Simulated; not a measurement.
Program: an electronic-structure code.

The input (input.yaml):

```yaml
accuracy: low
crystal:
  lattice:
    - [8.320335, 0.0, 0.0]
    - [0.0, 8.320335, 0.0]
    - [0.0, 0.0, 8.320335]
  atoms:
    - { symbol: C, position: [0.29342574, 0.52656502, 0.05700131] }
    - { symbol: Cl, position: [0.25860483, 0.52858948, 0.26410159] }
    - { symbol: H, position: [0.36113712, 0.63228204, 0.02702154] }
    - { symbol: H, position: [0.36057619, 0.40685333, 0.03143946] }
    - { symbol: H, position: [0.16925517, 0.55360745, 0.00463461] }
    - { symbol: C, position: [0.36695146, 0.02063511, 0.10371062] }
    - { symbol: Cl, position: [0.51872566, 0.14787652, 0.17140789] }
    - { symbol: H, position: [0.25203728, 0.03050733, 0.16879821] }
    - { symbol: H, position: [0.34829988, 0.02696772, -0.02190479] }
    - { symbol: H, position: [0.41261238, -0.10406748, 0.13358968] }
    - { symbol: C, position: [0.77859325, 0.89691155, 0.51887583] }
    - { symbol: Cl, position: [0.97967538, 0.85162771, 0.489715] }
    - { symbol: H, position: [0.74369056, 0.92592827, 0.63734452] }
    - { symbol: H, position: [0.73967898, 0.98232235, 0.43778209] }
    - { symbol: H, position: [0.71544142, 0.79167551, 0.48322008] }
    - { symbol: C, position: [0.59649273, 0.32183366, 0.58894458] }
    - { symbol: Cl, position: [0.70203922, 0.46935249, 0.4717656] }
    - { symbol: H, position: [0.67028767, 0.28372691, 0.69081378] }
    - { symbol: H, position: [0.4827021, 0.36917576, 0.641347] }
    - { symbol: H, position: [0.59224733, 0.23298814, 0.49921363] }
    - { symbol: C, position: [-0.07090249, 0.20493329, 0.17262054] }
    - { symbol: Cl, position: [-0.07104857, 0.19913734, -0.03839081] }
    - { symbol: H, position: [0.02663821, 0.2691995, 0.23033726] }
    - { symbol: H, position: [-0.17155454, 0.26548866, 0.2116001] }
    - { symbol: H, position: [-0.06755676, 0.07698914, 0.21197393] }
    - { symbol: H, position: [0.65221076, 0.7328318, 0.10938609] }
    - { symbol: H, position: [0.56618187, 0.75450557, 0.09457059] }
    - { symbol: H, position: [0.79968046, 0.54709925, 0.14577654] }
    - { symbol: H, position: [0.8290678, 0.56537556, 0.06869956] }
    - { symbol: H, position: [0.76369113, 0.66221039, 0.82126649] }
    - { symbol: H, position: [0.69538727, 0.60269527, 0.80681168] }
    - { symbol: H, position: [0.42241745, 0.03520419, 0.54337084] }
    - { symbol: H, position: [0.34960042, 0.07648041, 0.60081141] }
    - { symbol: H, position: [0.28847417, 0.62938152, 0.72243872] }
    - { symbol: H, position: [0.26955605, 0.69975327, 0.76361193] }
    - { symbol: H, position: [1.08340111, 0.24044992, 0.56295173] }
    - { symbol: H, position: [0.99054039, 0.2315328, 0.5695539] }
basis:
  ecutwfc: 500.0
kpoints:
  mp_grid: { grid: [1, 1, 1] }
hamiltonian:
  xc: r2scan
  dispersion: d3bj
scf:
  occupations: { method: fermi_dirac, width: 0.05 }
  lower_state_search: "off"
  max_iter: 55
md:
  timestep: 0.5
  n_steps: 25
  ensemble: npt_langevin
  temperature: 1000.0
  initial_velocities: maxwell_boltzmann
  seed: 65391
  friction: 0.005
  pressure: 1.0
  fix_cell: [angles]
  dt: 0.5
```

Command:

```bash
$ dft run input.yaml --threads 1 --pin off --max-ram 3072MiB --backend cpu --events-out ev --progress --plain --runs-dir out
```

Question: What does the program answer?

Answer: The input was rejected before any iteration.

```
Error: YAML parse error: error: line 66 column 3: unknown field `dt`, expected one of timestep, n_steps, ensemble, temperature, temperature_schedule, friction, pressure, stress_2d, fix_cell, beads, quantum_up_to, nose_hoover, initial_velocities, initial_site_velocities, seed, constraints, density_extrapolation, masses
  --> <input>:66:3
   |
64 |   pressure: 1.0
65 |   fix_cell: [angles]
66 |   dt: 0.5
   |   ^ unknown field `dt`, expected one of timestep, n_steps, ensemble, temperature, temperature_schedule, friction, pressure, stress_2d, fix_cell, beads, quantum_up_to, nose_hoover, initial_velocities, initial_site_velocities, seed, constraints, density_extrapolation, masses
67 | checkpoint: { write: ck, compress: false, write_wavefunctions: fals…
```

Time and hardware: the r2SCAN-D3(BJ) dynamics run behind this (37 atoms in its input) lasted 0.02 s of wall time on one thread of Arm Neoverse V1. The host was shared with other jobs. The program was a development build.
